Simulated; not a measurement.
The numbers below are computed, except where a source is named.
All-electron atom: U3+ in [Rn] 5f3.

Code: a radial shooting solver on a logarithmic mesh with Libxc functionals. Model: scalar-relativistic Kohn-Sham, BLYP, spin-polarised, spherical densities, point nucleus; open shells are filled with parallel spins first (spin-orbit coupling, left out, can overturn this in heavy ions).

Energy parts (Ry):
part                        energy
total                  -55958.0377
kinetic                 65905.5704
electron-nucleus      -141590.8534
Hartree                 20672.3096
exchange-correlation     -945.0642

Orbitals (lengths in bohr, moments of r in powers of bohr; r(max) is where P^2 peaks; r(90%) holds 90 % of the orbital's charge):
orbital,occ.,eigenvalue (Ry),r(90%),<1/r>,<r>,r(max)
1s down,1,-8536.365,0.0253,123.1,0.01363,0.008111
1s up,1,-8536.365,0.0253,123.1,0.01363,0.008111
2s up,1,-1597.425,0.0895,28.98,0.05726,0.04826
2s down,1,-1597.425,0.0895,28.98,0.05726,0.04826
2p up,3,-1326.453,0.0874,24.15,0.05340,0.04127
2p down,3,-1326.452,0.0874,24.15,0.05340,0.04127
3s up,1,-404.5383,0.217,10.68,0.1478,0.1366
3s down,1,-404.5189,0.217,10.68,0.1478,0.1366
3p up,3,-329.3651,0.228,9.319,0.1521,0.1395
3p down,3,-329.3449,0.228,9.320,0.1521,0.1395
3d up,5,-264.3865,0.214,8.647,0.1383,0.1140
3d down,5,-264.3708,0.214,8.648,0.1383,0.1140
4s up,1,-104.2982,0.458,4.657,0.3201,0.3042
4s down,1,-104.2851,0.458,4.657,0.3201,0.3043
4p up,3,-79.75730,0.498,4.092,0.3450,0.3254
4p down,3,-79.74637,0.498,4.092,0.3450,0.3254
4d up,5,-55.13881,0.530,3.697,0.3581,0.3285
4d down,5,-55.12695,0.529,3.697,0.3580,0.3285
4f up,7,-29.04408,0.550,3.353,0.3547,0.2854
4f down,7,-29.02519,0.550,3.353,0.3546,0.2855
5s up,1,-24.47878,0.941,2.097,0.6671,0.6329
5s down,1,-24.41294,0.940,2.100,0.6662,0.6324
5p up,3,-16.90810,1.07,1.806,0.7519,0.7039
5p down,3,-16.81949,1.07,1.810,0.7506,0.7031
5d up,5,-8.96533,1.29,1.495,0.8844,0.7972
5d down,5,-8.85258,1.29,1.500,0.8825,0.7956
6s up,1,-5.21851,2.07,0.9010,1.462,1.346
6s down,1,-5.09722,2.08,0.8965,1.468,1.348
6p up,3,-3.37078,2.55,0.7247,1.780,1.602
6p down,3,-3.27488,2.58,0.7172,1.796,1.610
5f up,3,-1.92499,2.25,0.9396,1.407,1.060
5f down,0,-1.80705,2.31,0.9295,1.432,1.059

The highest occupied level is 5f up at -26.191 eV. For comparison, the ionisation energy in NIST's Atomic Spectra Database is 37 eV (measured). In exact Kohn-Sham theory the highest level is minus the ionisation energy, but local and semilocal functionals leave it too shallow, through self-interaction and a potential that decays too fast; potentials with the right tail come closer.

The calculation behind this took 0.5 s of wall time on one thread (processor not recorded).
